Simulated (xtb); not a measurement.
xtb input (GFN-FF):

```bash
xtb mol.xyz --gfnff --opt tight --chrg 0 --uhf 0
```
mol.xyz:
```
10

C     -1.81218320    -0.07437759     0.06289324
C     -0.69933297    -1.06281464     0.05701123
C      0.60559246    -0.77883360     0.00442750
C      1.11177589     0.55096639    -0.05458415
N      1.53455686     1.62270152    -0.10263921
H     -1.44971488     0.95155968     0.01830297
H     -2.47816369    -0.24824584    -0.78690246
H     -2.41965627    -0.19279634     0.96448427
H     -0.97615882    -2.11104047     0.09944615
H      1.34668257    -1.56803100     0.00465665
```

Output:

```
           -------------------------------------------------
          |                Calculation Setup                |
           -------------------------------------------------

          ==================== Thresholds ====================
          CN  :   150.00000
          rep :   500.00000
          disp:  2500.00000
          HB1 :   250.00000
          HB2 :   450.00000

          Pauling EN used:
          Z : 1  EN :  2.20
          Z : 6  EN :  2.55
          Z : 7  EN :  3.04
          electric field strengths (au): 0.000

           -------------------------------------------------
          |           Force Field Initialization            |
           -------------------------------------------------

          distances ...
          ----------------------------------------
          generating topology and atomic info file ...
          pair mat ...
          computing topology distances matrix with Floyd-Warshall algo ...
          making topology EEQ charges ...
          #fragments for EEQ constrain: 1
          ----------------------------------------
          generating topology and atomic info file ...
          pair mat ...
          computing topology distances matrix with Floyd-Warshall algo ...
          making topology EEQ charges ...
          #fragments for EEQ constrain: 1
          rings ...
          # BATM   40
          # H in HB   2
          doing iterative Hueckel for 1 subsystem(s) ...

  atom   neighbors  erfCN metchar sp-hybrid imet pi  qest     coordinates
    1  C       4    3.49   0.00         3    0    0  -0.057   -3.424530   -0.140553    0.118851
    2  C       3    2.79   0.00         2    0    1  -0.022   -1.321548   -2.008429    0.107736
    3  C       3    2.79   0.00         2    0    1  -0.015    1.144404   -1.471782    0.008367
    4  C       2    1.93   0.00         1    0    1   0.080    2.100952    1.041176   -0.103149
    5  N       1    0.98   0.00         1    0    1  -0.283    2.899892    3.066461   -0.193960
    6  H       1    0.97   0.00         0    0    0   0.057   -2.739564    1.798187    0.034588
    7  H       1    0.97   0.00         0    0    0   0.057   -4.683051   -0.469117   -1.487030
    8  H       1    0.97   0.00         0    0    0   0.057   -4.572488   -0.364332    1.822611
    9  H       1    0.97   0.00         0    0    0   0.060   -1.844673   -3.989288    0.187926
   10  H       1    0.97   0.00         0    0    0   0.065    2.544861   -2.963149    0.008800

          #atoms :   10
          #bonds :   9
          #angl  :   13
          #tors  :   12
          #nmol  :   1
          #optfrag :   1
           -------------------------------------------------
          |                   G F N - F F                   |
          |          A general generic force-field          |
[...]
================
 final structure:
================
10
 xtb: 6.7.1
C           -1.78481226764465       -0.08400660878748        0.06228223226976
C           -0.69740847326723       -1.08851295684436        0.05775762667651
C            0.59240744012777       -0.77509819255944        0.00474538156005
C            1.07541016186877        0.52849475972665       -0.05267889248882
N            1.44070248876119        1.62927740421781       -0.09968073130004
H           -1.38356284748598        0.92974855185921        0.01678355707122
H           -2.44717881204604       -0.21169264437108       -0.79573281592536
H           -2.38822859350639       -0.15582632645767        0.96889869292155
H           -0.98001727603311       -2.12852699606795        0.10013203836049
H            1.33608612922566       -1.55476888071568        0.00458910085464

 Bond Distances (Angstroems)
 ---------------------------
C1-C2=1.4804         C1-H6=1.0912         C1-H7=1.0914         C1-H8=1.0914         C2-C1=1.4804         C2-C3=1.3284
C2-H9=1.0786         C3-C2=1.3284         C3-C4=1.3914         C3-H10=1.0775        C4-C3=1.3914         C4-N5=1.1608
N5-C4=1.1608         H6-C1=1.0912         H7-C1=1.0914         H8-C1=1.0914         H9-C2=1.0786         H10-C3=1.0775
 C  H  Rav=1.0860 sigma=0.0065  Rmin=1.0775  Rmax=1.0914     5
 C  C  Rav=1.4001 sigma=0.0623  Rmin=1.3284  Rmax=1.4804     3
 N  C  Rav=1.1608 sigma=0.0000  Rmin=1.1608  Rmax=1.1608     1

 selected bond angles (degree)
 --------------------
H6-C1-C2=111.11                H7-C1-C2=111.35                H7-C1-H6=107.40                H8-C1-C2=111.35
H8-C1-H6=107.40                H8-C1-H7=108.05                C3-C2-C1=123.59                H9-C2-C1=117.50
H9-C2-C3=118.91                C4-C3-C2=124.04                H10-C3-C2=119.96               H10-C3-C4=116.00
N5-C4-C3=178.03

 selected dihedral angles (degree)
 ---------------------------------
C3-C2-C1-H6=  0.00            C3-C2-C1-H7=119.67            C3-C2-C1-H8=240.33            H9-C2-C1-H6=180.00
H9-C2-C1-H7=299.67            H9-C2-C1-H8= 60.33            C4-C3-C2-C1=  0.00            C4-C3-C2-H9=180.00
H10-C3-C2-C1=180.00           H10-C3-C2-H9=  0.00           N5-C4-C3-C2=  0.10            N5-C4-C3-H10=180.09
           -------------------------------------------------
          |                Final Singlepoint                |
           -------------------------------------------------
         :::::::::::::::::::::::::::::::::::::::::::::::::::::
         ::                     SUMMARY                     ::
         :::::::::::::::::::::::::::::::::::::::::::::::::::::
         :: total energy              -1.911761319243 Eh    ::
         :: gradient norm              0.000133635301 Eh/a0 ::
         ::.................................................::
         :: bond energy               -1.989604574836 Eh    ::
         :: angle energy               0.000959365436 Eh    ::
         :: torsion energy             0.000953978850 Eh    ::
         :: repulsion energy           0.111501650852 Eh    ::
         :: electrostat energy        -0.031687919651 Eh    ::
         :: dispersion energy         -0.004177118625 Eh    ::
         :: HB energy                  0.000000000000 Eh    ::
         :: XB energy                  0.000000000000 Eh    ::
         :: bonded atm energy          0.000293298731 Eh    ::
         :: external energy            0.000000000000 Eh    ::
         :: add. restraining           0.000000000000 Eh    ::
         :: total charge               0.000000000000 e     ::
         :::::::::::::::::::::::::::::::::::::::::::::::::::::

           -------------------------------------------------
          |                Property Printout                |
           -------------------------------------------------

molecular dipole:
                 x           y           z       tot (Debye)
 q only:       -1.149      -1.208       0.077       4.242
           -------------------------------------------------
          |                Geometry Summary                 |
           -------------------------------------------------

      molecular mass/u    :       67.0893506
   center of mass at/Å    :        0.0669026       0.0392051      -0.0034750
  moments of inertia/u·Å² :        0.4192321E+02   0.1388741E+03   0.1776520E+03
rotational constants/cm⁻¹ :        0.4021074E+00   0.1213878E+00   0.9489129E-01

 * 8 selected distances

     #   Z          #   Z                                           value/Å
     1   6 C        2   6 C                                       1.4803719 (max)
     2   6 C        3   6 C                                       1.3284068
     4   6 C        5   7 N                                       1.1607628
     1   6 C        6   1 H                                       1.0912245
Note: The following floating-point exceptions are signalling: IEEE_UNDERFLOW_FLAG IEEE_DENORMAL
normal termination of xtb
     1   6 C        7   1 H                                       1.0914317
     1   6 C        8   1 H                                       1.0914316
     2   6 C        9   1 H                                       1.0785605
     3   6 C       10   1 H                                       1.0774714 (min)

 * 3 distinct bonds (by element types)

   Z      Z             #   av. dist./Å        max./Å        min./Å
   1 H    6 C           5     1.0860240     1.0914317     1.0774714
   6 C    6 C           2     1.4043893     1.4803719     1.3284068
   6 C    7 N           1     1.1607628     1.1607628     1.1607628

optimized geometry written to: xtbopt.xyz

           -------------------------------------------------
          | TOTAL ENERGY               -1.911761319243 Eh   |
          | GRADIENT NORM               0.000133635301 Eh/α |
           -------------------------------------------------
########################################################################
[WARNING] Runtime exception occurred
-1- gfnff_setup: Could not read topology file.
########################################################################

------------------------------------------------------------------------
------------------------------------------------------------------------
 total:
 SCF:
 ANC optimizer:
```
